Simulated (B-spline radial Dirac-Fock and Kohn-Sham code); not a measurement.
## Binding energies of Es⁴⁺

System: the Es⁴⁺ ion in the configuration [Rn] 5f9; nuclear rms radius 5.8505 fm (A = 252).

These are calculated numbers from a radial B-spline solver; the model is Dirac-Fock (average of configuration) total-energy differences with a finite nucleus, the Breit interaction including its frequency dependence, and self-energy and vacuum-polarisation corrections. Electron correlation is not included. Energies are counted from the vacuum level.

All terms are in eV, carry their sign (relaxation lowers the binding energy) and add up to the binding energy; ⟨r⟩ is the mean radius of the orbital in the initial state.

```tsv
subshell	−ε (Koopmans)	relaxation	Gaunt	retardation	self-energy	vacuum polarisation	binding energy	⟨r⟩ (bohr)
K	139516.5	-111.98	-689.48	67.20	-463.36	129.65	138448.5	0.012
L1	27054.2	-66.99	-87.39	7.01	-79.89	21.86	26848.8	0.050
L2	26134.3	-73.42	-146.26	12.98	-10.17	3.38	25920.8	0.040
L3	20579.8	-65.69	-88.69	22.06	-7.46	-0.62	20439.5	0.052
M1	7114.4	-38.45	-17.92	1.50	-18.78	5.18	7045.9	0.131
M2	6693.8	-40.28	-29.67	2.09	-2.91	0.89	6623.9	0.123
M3	5377.7	-36.00	-17.45	4.58	-2.05	-0.19	5326.6	0.143
M4	4727.2	-40.03	-13.17	1.33	1.10	-0.22	4676.3	0.123
M5	4474.2	-38.68	-9.30	1.45	0.48	-0.20	4427.9	0.129
N1	1972.0	-18.54	-4.31	0.36	-5.14	1.43	1945.8	0.284
N2	1776.6	-18.81	-7.22	0.48	-0.70	0.24	1750.6	0.281
N3	1416.9	-16.56	-3.81	1.13	-0.48	-0.07	1397.1	0.318
N4	1109.1	-17.01	-2.30	0.19	0.34	-0.07	1090.2	0.312
N5	1044.5	-16.38	-1.35	0.23	0.18	-0.07	1027.1	0.323
N6	638.8	-17.59	-0.07	-0.11	0.31	-0.05	621.3	0.307
N7	621.2	-17.24	0.37	-0.10	0.25	-0.05	604.4	0.312
O1	505.0	-7.64	-1.01	0.08	-1.35	0.38	495.5	0.582
O2	422.7	-7.33	-1.65	0.09	-0.15	0.06	413.7	0.601
O3	331.0	-6.05	-0.77	0.26	-0.09	-0.02	324.4	0.677
O4	207.7	-5.25	-0.31	0.02	0.10	-0.02	202.2	0.743
O5	193.6	-4.89	-0.11	0.03	0.06	-0.02	188.7	0.770
O6,7	58.42	-2.79	0.16	-0.03	0.05	-0.01	55.80	1.053
P1	114.3	-1.35	-0.19	0.01	-0.29	0.08	112.6	1.266
P2	86.35	-1.16	-0.29	0.01	-0.02	0.01	84.90	1.376
P3	69.10	-0.73	-0.11	0.04	-0.01	-0.01	68.29	1.590
```

For the deepest level, K (1s), the Breit terms make up -0.449 % of the binding energy, QED -0.241 % and orbital relaxation -0.081 %.

Spin-orbit splittings: 2p 5481.4 eV, 3p 1297.3 eV, 3d 248.3 eV, 4p 353.5 eV, 4d 63.13 eV, 4f 16.86 eV, 5p 89.40 eV, 5d 13.52 eV.

Going to the tabulated ground configuration of the next ion removes an electron from O6,7 (5f), computed at 55.80 eV. NIST lists 54.1 ± 1.9 eV as the ionisation energy of this species (theoretical), -1.70 eV from the computed value, within the stated uncertainty.
